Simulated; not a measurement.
`[CH3][Al]([Cl])[O][SiH3]` and `[CH3][Al]([SiH3])[O][SiH3]` differ in one atom or group.

PBE0-D4/def2-TZVP geometries, multiplicity 1. Each molecule was computed in one conformer, which needn't be the lowest.

| property | `[CH3][Al]([Cl])[O][SiH3]` |
| --- | --- |
| LUMO energy (PBE/def2-TZVPP) / eV | -1.32 |
| HOMO–LUMO gap (PBE0/def2-TZVPP) / eV | 8.21 |
| HOMO–LUMO gap (ωB97M-V/def2-TZVPP) / eV | 12.01 |
| LUMO energy (B3LYP/def2-TZVPP) / eV | -0.76 |
| LUMO energy (PBE0/def2-TZVPP) / eV | -0.49 |
| HOMO energy (B3LYP/def2-TZVPP) / eV | -8.48 |

(1) What does the change do to each property? (Estimate.)

Results:

(1) The calculation gave: 
```csv
property,`[CH3][Al]([SiH3])[O][SiH3]`,shift
LUMO energy (PBE/def2-TZVPP) / eV,-2.01,-0.69
HOMO–LUMO gap (PBE0/def2-TZVPP) / eV,6.09,-2.12
HOMO–LUMO gap (ωB97M-V/def2-TZVPP) / eV,9.75,-2.26
LUMO energy (B3LYP/def2-TZVPP) / eV,-1.43,-0.67
LUMO energy (PBE0/def2-TZVPP) / eV,-1.25,-0.76
HOMO energy (B3LYP/def2-TZVPP) / eV,-7.14,1.34
```

With PBE0 the HOMO rises by 1.36 eV and the LUMO falls by 0.76 eV, so the gap narrows by about 2.12 eV. PBE moves the HOMO by 1.07 eV and ωB97M-V by 1.59 eV.

B3LYP here is the variant with VWN-RPA as its local correlation; programs differ in this.

Positive LUMOs are unbound, so they and the gaps depend on the basis.

Wall-clock times of runs on species here (11 to 14 atoms): PBE0-D4/def2-TZVPP single point (2 runs), 4.2 to 4.7 s each; PBE0-D4/def2-TZVP relaxation (2 runs), 2.9 to 3.7 min each. They ran on 4 threads of Intel Xeon Platinum 8259CL (where recorded). Some hosts were shared with other jobs. The program was a development build.
